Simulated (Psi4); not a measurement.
H₄NSi, charge +1, singlet, at a GFN2-xTB geometry of the parent state (a state made from the parent by changing its charge); TPSS/3-21G run with Psi4.

Input for Psi4:
```
memory 2 GB

molecule mol {
1 1
N     1.060816   -0.446749   -0.278868
Si   -0.432845    0.146065    0.084595
H     1.844198    0.031176    0.166232
H    -0.949830    0.136331    1.526224
H    -1.448068   -0.671379   -0.651863
H    -0.812176    1.586205   -0.272849
}

set {
  basis 3-21g
  reference rks
}

energy('tpss')
print_variables()
```

Q: Predict the main parts of the log of this Psi4 run.

A: 
```
   => Loading Basis Set <=

    Name: 3-21G
    Role: ORBITAL
    Keyword: BASIS

         ---------------------------------------------------------
                                   SCF
               by Justin Turney, Rob Parrish, Andy Simmonett
                          and Daniel G. A. Smith
                              RKS Reference
         ---------------------------------------------------------

  ==> Geometry <==

    Molecular point group: c1
    Full point group: C1

    Geometry (in Angstrom), charge = 1, multiplicity = 1:

       Center              X                  Y                   Z               Mass
    ------------   -----------------  -----------------  -----------------  -----------------
         N            1.031074433393    -0.423306775419    -0.262251440402    14.003074004430
         SI          -0.462586566607     0.169507224581     0.101211559598    27.976926534650
         H            1.814456433393     0.054618224581     0.182848559598     1.007825032230
         H           -0.979571566607     0.159773224581     1.542840559598     1.007825032230
         H           -1.477809566607    -0.647936775419    -0.635246440402     1.007825032230
         H           -0.841917566607     1.609647224581    -0.256232440402     1.007825032230

  Running in c1 symmetry.

  Rotational constants: A =      2.66677  B =      0.48187  C =      0.46950 [cm^-1]
  Rotational constants: A =  79947.72488  B =  14446.08149  C =  14075.24963 [MHz]
  Nuclear repulsion =   58.280238151306214

  Charge       = 1
  Multiplicity = 1
  Electrons    = 24
  Nalpha       = 12
  Nbeta        = 12

  ==> Algorithm <==

  SCF Algorithm Type is DF.
  DIIS enabled.
  MOM disabled.
  Fractional occupation disabled.
  Guess Type is SAD.
  Energy threshold   = 1.00e-06
  Density threshold  = 1.00e-06
  Integral threshold = 1.00e-12

  ==> Primary Basis <==

  Basis Set: 3-21G
    Blend: 3-21G
    Number of shells: 20
    Number of basis functions: 30
    Number of Cartesian functions: 30
    Spherical Harmonics?: false
    Max angular momentum: 1

  ==> DFT Potential <==

   => LibXC <=

    Version 7.1.2
    S. Lehtola, C. Steigemann, M. J. T. Oliveira, and M. A. L. Marques,  SoftwareX 7, 1–5 (2018) (10.1016/j.softx.2017.11.002)

   => Composite Functional: TPSS <=

    TPSS Meta-GGA XC Functional

    J. Tao, et al., Phys. Rev. Lett., 91, 146401, 2003

    Deriv               =              1
    GGA                 =           TRUE
[...]
   @DF-RKS iter  89:  -344.31630674987593    1.33357e-02   2.50757e-03 ADIIS/DIIS
   @DF-RKS iter  90:  -344.33401674840133   -1.77100e-02   6.49011e-04 ADIIS/DIIS
   @DF-RKS iter  91:  -344.23404944606619    9.99673e-02   6.95590e-03 ADIIS/DIIS
   @DF-RKS iter  92:  -344.33393316919972   -9.98837e-02   5.35576e-04 ADIIS/DIIS
   @DF-RKS iter  93:  -344.21941890620633    1.14514e-01   7.81121e-03 ADIIS/DIIS
   @DF-RKS iter  94:  -344.21971771312036   -2.98807e-04   7.81418e-03 ADIIS/DIIS
   @DF-RKS iter  95:  -344.21951828472362    1.99428e-04   7.82373e-03 ADIIS/DIIS
   @DF-RKS iter  96:  -344.21897255765845    5.45727e-04   7.86360e-03 ADIIS/DIIS
   @DF-RKS iter  97:  -344.21878945395798    1.83104e-04   7.88654e-03 ADIIS/DIIS
   @DF-RKS iter  98:  -344.21976685771904   -9.77404e-04   7.79982e-03 ADIIS/DIIS
   @DF-RKS iter  99:  -344.33189408783585   -1.12127e-01   1.05463e-03 ADIIS/DIIS
   @DF-RKS iter 100:  -344.33414039859781   -2.24631e-03   5.48716e-04 ADIIS/DIIS

PsiException: Could not converge SCF iterations in 100 iterations.

  Failed to converge.

Traceback (most recent call last):
  File "psi4", line 375, in <module>
  File "<string>", line 27, in <module>
  File "site-packages/psi4/driver/driver.py", line 533, in energy
  File "site-packages/psi4/driver/procrouting/proc.py", line 2760, in run_scf
  File "site-packages/psi4/driver/procrouting/proc.py", line 2047, in scf_helper
  File "site-packages/psi4/driver/procrouting/scf_proc/scf_iterator.py", line 93, in scf_compute_energy
  File "site-packages/psi4/driver/procrouting/scf_proc/scf_iterator.py", line 86, in scf_compute_energy
  File "site-packages/psi4/driver/procrouting/scf_proc/scf_iterator.py", line 609, in scf_iterate

psi4.driver.p4util.exceptions.SCFConvergenceError: Could not converge SCF iterations in 100 iterations.

Printing out the relevant lines from the Psithon --> Python processed input file:
    H    -0.812176    1.586205   -0.272849
    ""","mol")
    core.IO.set_default_namespace("mol")
    core.set_global_option("BASIS", "3-21g")
    core.set_global_option("REFERENCE", "rks")
--> energy('tpss')
    print_variables()

!-------------------------------------------------------!
!                                                       !
!  Could not converge SCF iterations in 100 iterations. !
!                                                       !
!-------------------------------------------------------!
```

The run did not converge; its last values are not results.
